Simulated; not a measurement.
A set of 12 reactions (ligand exchange), with CCSD(T)/CBS values in kJ/mol:

```csv
reaction,ΔE
`C[CH2][GeH2][SiH3]` + `C#CO` → `C#C[O][GeH2][SiH3]` + `CC`,-56.1
`[NH2][Ta]([NH2])([NH2])=[O]` + H–F → `[NH2][Ta]([NH2])(=[O])[F]` + NH₃,-90.8
`F[SiH2]N([SiH3])[SiH3]` + `[OH][GaH2]` → `[SiH3][O][GaH2]` + `F[SiH2]N[SiH3]`,-46.1
`[CH3][GeH]([F])[CH]=O` + `BN` → `B[NH][GeH]([CH3])[F]` + `C=O`,-42.5
`[SH][In]([Br])[Br]` + HCl → `[Cl][In]([Br])[Br]` + H₂S,-15.7
`[NH2][Ge][F]` + CH₃SH → `C[S][Ge][NH2]` + H–F,17.1
`[SiH3][NH][SnH3]` + `[OH][InH][Br]` → `[SiH3][O][InH][Br]` + `[NH2][SnH3]`,-49.4
`C[O][W](=[O])([Cl])([Cl])[Cl]` + HCl → `[O]=[W]([Cl])([Cl])([Cl])[Cl]` + CH₃OH,28.4
`CO[CH2][GaH2]` + H₂Se → `[GaH2][SeH]` + `COC`,-146.5
`[CH3][Y]([OH])[OH]` + H–F → `[CH3][Y]([OH])[F]` + H₂O,-54.4
`B[SiH2][GeH3]` + `B[SiH2]O` → `BO[SiH2]B` + `[SiH3][GeH3]`,-155.2
`CN[SiH2][SiH2]N` + H₂Se → `N[SiH2][SiH2][SeH]` + CH₃NH₂,-29.5
```

Isolated molecules relaxed with PBE0-D4/def2-TZVP; ΔE leaves out vibrations. CCSD(T)/CBS adds triple-zeta CCSD(T) − MP2 to the extrapolated MP2 energy (def2 sets, frozen cores). This one scheme is used for every species. Functionals use def2-TZVPP. Elements past krypton have def2 core potentials. For Br, Ga, Ge, In, Se, Sn, Ta, W, Y outer-core shells are correlated without core-valence functions, which leaves a few kJ/mol of doubt a bond. Scalar relativity is left out up to krypton. One conformer a species, not always the lowest.

Question: Give the mean, mean absolute and largest difference (level minus CCSD(T)/CBS, kJ/mol) for: PBE0-D4, ωB97M-V, B2PLYP, PBE0, HF/def2-TZVPP, MP2/def2-TZVPP, SCS-MP2/def2-TZVPP, CCSD/def2-TZVPP, CCSD(T)/def2-TZVPP, HF/def2-QZVPP, MP2/def2-QZVPP, SCS-MP2/def2-QZVPP, HF/CBS(def2), MP2/CBS(def2). (Best estimate.)

Answer: the program gave:
```csv
level,mean,mean absolute,largest
PBE0-D4,-0.1,4.2,10.3
ωB97M-V,0.0,4.7,14.6
B2PLYP,-2.1,6.0,14.3
PBE0,-0.9,5.2,12.1
HF/def2-TZVPP,-8.1,14.0,29.0
MP2/def2-TZVPP,-0.6,3.0,7.3
SCS-MP2/def2-TZVPP,-1.2,4.5,8.6
CCSD/def2-TZVPP,0.5,4.0,9.5
CCSD(T)/def2-TZVPP,1.1,3.0,7.7
HF/def2-QZVPP,-8.5,15.0,31.5
MP2/def2-QZVPP,-1.4,2.9,-6.5
SCS-MP2/def2-QZVPP,-1.9,3.8,-7.9
HF/CBS(def2),-8.6,15.2,31.8
MP2/CBS(def2),-1.7,3.5,-9.3
```

The largest T1 diagnostic in the set is 0.021, for `C[O][W](=[O])([Cl])([Cl])[Cl]` (customary mark 0.02).

CCSD(T)/CBS is a level of theory with its own doubt, and the functionals carry their triple-zeta basis error, so these figures describe this set and don't rank the functionals.

Wall times of runs on species here (2 to 15 atoms): PBE0-D4/def2-TZVPP single point (44 runs), 0.15 to 12 s each on 2 to 4 threads, plus one NVIDIA H100 GPU for 3 of the runs; wB97M-V/def2-TZVPP single point (44 runs), 0.55 to 29 s each on 2 to 4 threads, plus one NVIDIA H100 GPU for 3 of the runs; PBE0-D4/def2-TZVP relaxation (44 runs), 0.6 s to 2.8 min each on 2 to 4 threads, plus one NVIDIA H100 GPU for 6 of the runs; PBE0-D4/def2-TZVP vibrational analysis (39 runs), 0.8 s to 4.8 min each on 2 to 4 threads, plus one NVIDIA H100 GPU for 3 of the runs. They ran on various AMD EPYC, Arm Neoverse and Intel Xeon processors (where recorded). Some hosts and some GPUs were shared with other jobs. The program was a development build.
